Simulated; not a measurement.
Consider the substitution at a C–B bond: `CB(C)C[SiH3]` + `OCF` → `FCOC[SiH3]` + `CBC`.

Calculated with an electronic-structure code (gas phase, PBE0-D4/def2-TZVP geometries, no zero-point term in ΔE). CBS: MP2 limit from def2 TZ/QZ plus the TZ coupled-cluster correction, frozen cores. DFT in def2-TZVPP. B3LYP here is the variant with VWN-RPA as its local correlation; programs differ in this. One conformer a species, not always the lowest.

| level | ΔE (kJ/mol) | difference from CCSD(T)/CBS |
| --- | --- | --- |
| PBE-D4 | 123.4 | -3.8 |
| r2SCAN-D4 | 124.8 | -2.4 |
| PBE0-D4 | 128.0 | 0.8 |
| B3LYP-D4 | 118.3 | -8.9 |
| ωB97X-V | 117.4 | -9.8 |
| ωB97M-V | 122.8 | -4.4 |
| B2PLYP | 119.3 | -7.9 |
| PBE | 120.0 | -7.2 |
| r2SCAN | 123.6 | -3.6 |
| PBE0 | 124.8 | -2.4 |
| B3LYP | 113.1 | -14.1 |
| HF/def2-TZVPP | 110.8 | -16.4 |
| MP2/def2-TZVPP | 133.8 | 6.6 |
| SCS-MP2/def2-TZVPP | 124.4 | -2.8 |
| CCSD/def2-TZVPP | 124.2 | -3.0 |
| CCSD(T)/def2-TZVPP | 125.0 | -2.2 |
| HF/def2-QZVPP | 110.9 | -16.3 |
| MP2/def2-QZVPP | 135.1 | 7.9 |
| SCS-MP2/def2-QZVPP | 125.9 | -1.3 |
| HF/CBS(def2) | 110.9 | -16.3 |
| MP2/CBS(def2) | 136.0 | 8.8 |
| CCSD/CBS(def2) | 126.3 | -0.9 |
| CCSD(T)/CBS | 127.2 | 0 |

Largest T1 diagnostic among the species: 0.012.

The D4 term adds +5.2 kJ/mol with B3LYP and +3.2 kJ/mol with PBE0; it sums over pairs of atoms, weighted by their polarisabilities, and B3LYP, whose exchange is more repulsive, gets the larger term. In def2-TZVPP, CCSD(T) changes the Hartree–Fock value by +14.2 kJ/mol (the triples alone add +0.9 kJ/mol) and MP2 changes it by +23.0 kJ/mol. From PBE to PBE0 (25 % exact exchange), in def2-TZVPP and without D4, ΔE moves by +4.8 kJ/mol.

CCSD(T)/CBS has its own doubt, a few kJ/mol and more with outer-core shells, so smaller differences from it don't rank the levels.

Wall-clock times of runs on species here (6 to 16 atoms): PBE-D4/def2-TZVPP single point (4 runs), 0.85 to 3.7 s each; r2SCAN-D4/def2-TZVPP single point (4 runs), 1.6 to 7 s each; B97M-V/def2-TZVPP single point (3 runs), 2.7 to 13 s each; wB97M-V/def2-TZVPP single point (4 runs), 3.1 to 17 s each; MP2/def2-QZVPP single point (4 runs), 4.3 to 44 s each; CCSD(T)/def2-TZVPP single point (4 runs), 7.5 s to 19 min each. They ran on 2 to 4 threads of Arm Neoverse V1 (where recorded). Some hosts were shared with other jobs. The program was a development build.
